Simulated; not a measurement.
`C=C=[CH][ZnH]` + H–F → `[F][ZnH]` + `C=C=C` at 700 K and 1 bar (ligand exchange at a Zn–C bond).

Gas-phase electronic energies from the program, PBE0-D4/def2-TZVP geometries. CBS: MP2 limit from def2 TZ/QZ plus the TZ coupled-cluster correction, frozen cores. This one scheme is used for every species. Scalar relativity is left out up to krypton.

```csv
species,CCSD(T)/CBS energy (Eh),H − E (kJ/mol),S (J/(mol·K))
`C=C=[CH][ZnH]`,-1894.86314,196.5,402.2
H–F,-100.39570,45.2,198.5
`[F][ZnH]`,-1878.79355,52.0,275.4
`C=C=C`,-116.49399,189.5,308.4
```

H − E and S are ideal-gas, rigid-rotor, harmonic terms from PBE0-D4/def2-TZVP. 1 Eh = 2625.50 kJ/mol, R = 8.31446 J/(mol·K).

Question: By hand: ΔE, ΔH, ΔS and ΔG.

Answer: ΔE = (-1878.79355) + (-116.49399) − (-1894.86314) − (-100.39570) = -0.02870 Eh = -75.4 kJ/mol. Δ(H − E) = 52.0 + 189.5 − 196.5 − 45.2 = -0.2, so ΔH = -75.6 kJ/mol. ΔS = 275.4 + 308.4 − 402.2 − 198.5 = -16.9 J/(mol·K). ΔG = -75.6 − 700 × (-16.9)/1000 = -63.8 kJ/mol.

Question: By hand: the equilibrium constant, and the temperature at which ΔG would vanish if ΔH and ΔS stayed fixed.

Answer: log₁₀ K = −ΔG/(RT ln 10) = 4.8. ΔG = 0 at ΔH/ΔS = 4473 K, far beyond where these terms or the molecules hold.

ΔH outweighs TΔS. A doubt of 5 kJ/mol in ΔE shifts log₁₀ K by 0.4 here. These are equilibria of isolated gas molecules and say nothing of rates. Largest T1 diagnostic: 0.018 (customary marks: 0.02 for closed shells, 0.045 for open ones).

Wall-clock times of runs on species here (2 to 8 atoms): PBE0-D4/def2-TZVP relaxation (4 runs), 0.76 to 49 s each; PBE0-D4/def2-TZVP vibrational analysis (4 runs), 1.2 s to 2.4 min each. They ran on 2 to 4 threads of various AMD EPYC and Arm Neoverse processors (where recorded). Some hosts were shared with other jobs. The program was a development build.
